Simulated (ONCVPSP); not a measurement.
Which change was made? (Th, ONCV)

ONCVPSP 4.0.1 input, shortened (lines: element, Z, core and valence counts, functional; n l f; lmax; l rc ep ncon nbas qcut; lloc lpopt rc5 dvloc0; l nproj debl; icmod fcfact rcfact), PBE, scalar-relativistic:

```
  Th 90.00   13    4        4      upf
    1    0    2.00
    2    0    2.00
    2    1    6.00
    3    0    2.00
    3    1    6.00
    3    2   10.00
    4    0    2.00
    4    1    6.00
    4    2   10.00
    4    3   14.00
    5    0    2.00
    5    1    6.00
    5    2   10.00
    6    0    2.00
    6    1    6.00
    6    2    2.00
    7    0    2.00
    3
    0    2.45    0.00    4    7    6.10
    1    3.20    0.00    3    7    5.30
    2    3.35    0.00    4    8    3.80
    3    3.55    0.20    3    7    2.90
    4    2    2.35    1.00
    0    3    2.20
    1    1    2.40
    2    3    3.50
    3    2    1.60
    3    4.50    1.65
```

In the f channel the program set the typed energies aside and used -0.140, 1.460 Ha.

Cutoffs, loose and tight: the cutoffs (Ha) at which the residual kinetic energy of the hardest occupied pseudo-wave falls to 1 and 0.1 mHa per electron. They do not see the model core or the augmentation charge, which bear on the density cutoff. Test errors are all-electron minus pseudo excitation energies from the reference, over the configurations 6s2 6p6 6d2 7s1; 6s2 6p6 6d2 7s0; 6s2 6p6 6d1 7s0; 6s2 6p6 6d2 7s0 7p2; variants that change the core or the reference have their own tests.

The base gives: outcome: generated, projector energies reset by the program; cutoff, loose: 11 Ha; cutoff, tight: 13 Ha; bound ghosts: s; GHOST(+) flags above zero: none; largest test error (meV): +96.

After one change the result is: outcome: generated, projector energies reset by the program; cutoff, loose: 11 Ha; cutoff, tight: 13 Ha; bound ghosts: none; GHOST(+) flags above zero: s; largest test error (meV): -208. Which change was it?
A. local potential polynomial inside 2.35 bohr (lpopt 2, dvloc0 -2 Ha)
B. local potential polynomial inside 2.35 bohr (lpopt 2, dvloc0 6.5 Ha)
C. local potential polynomial inside 2.35 bohr (lpopt 2, dvloc0 9.5 Ha)
D. local potential polynomial inside 2.35 bohr (lpopt 2, dvloc0 3.5 Ha)

C. The others give: local potential polynomial inside 2.35 bohr (lpopt 2, dvloc0 -2 Ha) → outcome: generated, projector energies reset by the program; cutoff, loose: 11 Ha; cutoff, tight: 13 Ha; bound ghosts: none; GHOST(+) flags above zero: s; largest test error (meV): +490 | local potential polynomial inside 2.35 bohr (lpopt 2, dvloc0 6.5 Ha) → outcome: generated, projector energies reset by the program; cutoff, loose: 11 Ha; cutoff, tight: 13 Ha; bound ghosts: none; GHOST(+) flags above zero: s; largest test error (meV): -147 | local potential polynomial inside 2.35 bohr (lpopt 2, dvloc0 3.5 Ha) → outcome: generated, projector energies reset by the program; cutoff, loose: 11 Ha; cutoff, tight: 13 Ha; bound ghosts: none; GHOST(+) flags above zero: s; largest test error (meV): -88.

Run times: 5 timed runs behind this took 6.7 to 7.1 s of wall time each (median 6.8 s), on one thread (processor not recorded).
